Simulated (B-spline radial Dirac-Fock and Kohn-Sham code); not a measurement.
Level of theory: Dirac-Fock ΔSCF + Breit + QED; a B-spline atomic structure program. Electron correlation is not included.

Question: An atom or ion in its tabulated ground configuration has these computed binding energies (the last is its least bound level). Which is it?

```
level  binding energy (eV)
    K             138860.6
   L2              29008.9
   M1              10477.7
   M2              10080.9
   M4               8207.7
   N1               5030.7
 N2,3               4555.7
```

Answer: Cf⁶³⁺: Z = 98 with 35 electrons, [Ar] 3d10 4s2 4p5. The hydrogen-like estimate √(E/Ry) = 101.0 for the K level lies 3.0 above Z (screening lowers it, relativity raises it); the outermost level, at 4555.7 eV, fixes the charge.
